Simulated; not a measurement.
Stepwise reaction of `CB(C)C=S` with hydrogen, as a gas-phase model of exchange steps in deposition or etching. ΔE in kJ/mol.

Program: an electronic-structure code. Geometries: PBE0-D4/def2-TZVP. ΔE: electronic, gas phase. CCSD(T)/CBS is the MP2 limit (def2-TZVPP, def2-QZVPP) plus CCSD(T) − MP2 in def2-TZVPP, frozen cores. This one scheme is used for every species. DFT in def2-TZVPP. B3LYP here is the variant with VWN-RPA as its local correlation; programs differ in this. Each species was taken in one conformer, which may not be the lowest. Close contacts that the SMILES don't draw, and that count in the energies: S···B 2.17 Å in `BC=S`.

```json
{"step": "1", "reaction": "`CB(C)C=S` + H₂ → `CBC=S` + CH₄", "PBE-D4": "-21.3", "B3LYP-D4": "-18.5", "ωB97M-V": "-17.5", "CCSD(T)/CBS": "-17.0"}
```

Question: Give the row of step 2, `CBC=S` + H₂ → `BC=S` + CH₄. (An estimate is asked.)

Answer: the program gave:
| step | reaction | PBE-D4 | B3LYP-D4 | ωB97M-V | CCSD(T)/CBS |
| --- | --- | --- | --- | --- | --- |
| 2 | `CBC=S` + H₂ → `BC=S` + CH₄ | -23.9 | -23.4 | -25.4 | -23.7 |

Question: By hand: ΔE of the 2 steps together at CCSD(T)/CBS.

Answer: (-17.0) + (-23.7) = -40.7 kJ/mol, or -20.4 kJ/mol a step.

In ΔE each step is lower than the one before. All are downhill at CCSD(T)/CBS. PBE-D4 differs from CCSD(T)/CBS by -4.3 to -0.2 kJ/mol a step. Isolated molecules leave out the surface, adducts and barriers. Largest T1 diagnostic: 0.021.

Wall times of runs on species here (2 to 12 atoms): PBE0-D4/def2-TZVPP single point (5 runs), 0.05 to 3.1 s each; MP2/def2-QZVPP single point (2 runs), 21 to 29 s each. They ran on 2 to 4 threads of various Arm Neoverse and Intel Xeon processors (where recorded). Some hosts were shared, so the times are rough. The program was a development build.
